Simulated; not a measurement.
Species: the manganese ion Mn3+. Configuration: [Ne] 3s1 3p6 3d4 4d1 (not the ground configuration).

All-electron calculation, non-relativistic Kohn-Sham, B86b exchange with PBE correlation, spin-polarised, spherical densities, point nucleus; open shells are filled with parallel spins first. Program: a radial shooting solver on a logarithmic mesh with Libxc functionals.

Energy parts (eV):
| part | energy |
|---|---|
| total | -31157.674 |
| kinetic | 31135.427 |
| electron-nucleus | -72996.693 |
| Hartree | 12078.089 |
| exchange-correlation | -1374.498 |

Orbitals (lengths in bohr, moments of r in powers of bohr):
| orbital | occ. | eigenvalue (eV) | <r^4> |
|---|---|---|---|
| 1s up | 1 | -6429.070 | 0.00006593 |
| 1s down | 1 | -6428.545 | 0.00006593 |
| 2s up | 1 | -785.7747 | 0.01549 |
| 2s down | 1 | -782.9425 | 0.01532 |
| 2p up | 3 | -680.9692 | 0.01170 |
| 2p down | 3 | -678.7097 | 0.01153 |
| 3s up | 1 | -135.0293 | 1.026 |
| 3s down | 0 | -127.7886 | 1.071 |
| 3p up | 3 | -104.5406 | 1.304 |
| 3p down | 3 | -97.5233 | 1.390 |
| 3d up | 4 | -55.0302 | 2.599 |
| 3d down | 0 | -48.4982 | 3.106 |
| 4s up | 0 | -35.4580 | 45.86 |
| 4s down | 0 | -32.4025 | 45.50 |
| 4p up | 0 | -28.2928 | 74.36 |
| 4d up | 1 | -18.2332 | 208.9 |

The highest occupied level is 4d up at -18.233 eV. The configuration is held as typed, so some empty levels lie below it. The density falls to 0.001 e/bohr^3 at r = 4.15 bohr. The electron density at the nucleus is 1.051e+04 e/bohr^3. Summed over all electrons, <r^2> = 23.11 bohr^2, which gives a Langevin (diamagnetic) susceptibility term of -18.3 x 10^-6 cm^3/mol. The spin density at the nucleus is 63.62 e/bohr^3 (1s 0.46, 2s -1.71, 3s 64.87), a Fermi contact field of 3.34e+03 T. Virial ratio -V/T = 2.00071.

Run on one thread of a shared host, so times are rough (Arm Neoverse N1): 0.19 s of CPU time, 0.19 s wall, 15 iterations on 2476 mesh points.
